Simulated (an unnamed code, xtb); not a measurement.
# Relaxing a trial structure of C2H2F2I

The starting geometry of this gas-phase doublet was built from a drawn formula by distance geometry and a force field; its bonds are those of `F[CH][C@H](F)I`.

```xyz
7

C    -0.9093    0.0374   -0.1793
C    -2.1667    0.7912   -0.0360
F    -0.3329   -0.3238   -1.3627
F    -2.1798    1.5922    1.0456
I    -3.7714   -0.5341    0.1153
H    -0.2106   -0.0882    0.6646
H    -2.3172    1.5121   -0.9274
```

Problem. Predict what it relaxes into with r2SCAN-D4/def2-SVP.

Solution. It loosens into C2H2F2 + I, which stay close as a complex. Contacts that open: C2–I5 (2.09 → 3.06 Å).

The energy falls by 0.56 eV over 21 steps:

```
step  E − E(last) (eV)
   1             0.561
   3             0.089
   5             0.041
   8             0.031
  10             0.026
  12             0.016
  14             0.005
  17             0.000
  19             0.000
  21             0.000
```

Final geometry (Å):

```yaml
atoms:
  - { symbol: C, position_ang: [-0.9592, 0.1432, -0.1573] }
  - { symbol: C, position_ang: [-1.7924, 1.2108, -0.0979] }
  - { symbol: F, position_ang: [-0.6175, -0.3621, -1.3271] }
  - { symbol: F, position_ang: [-2.0581, 1.7752, 1.0646] }
  - { symbol: I, position_ang: [-3.7302, -1.1511, 0.0948] }
  - { symbol: H, position_ang: [-0.4933, -0.3196, 0.7187] }
  - { symbol: H, position_ang: [-2.2373, 1.6904, -0.9757] }
```

From the same start GFN2-xTB reaches the same bonding as this run.

No frequencies were run, so the end isn't proven a minimum. Open shells are spin-unrestricted. Atoms past krypton carry core potentials, without spin–orbit terms. Run with the unnamed code, 2.7 min on 2 threads of Arm Neoverse V1, on a shared host.
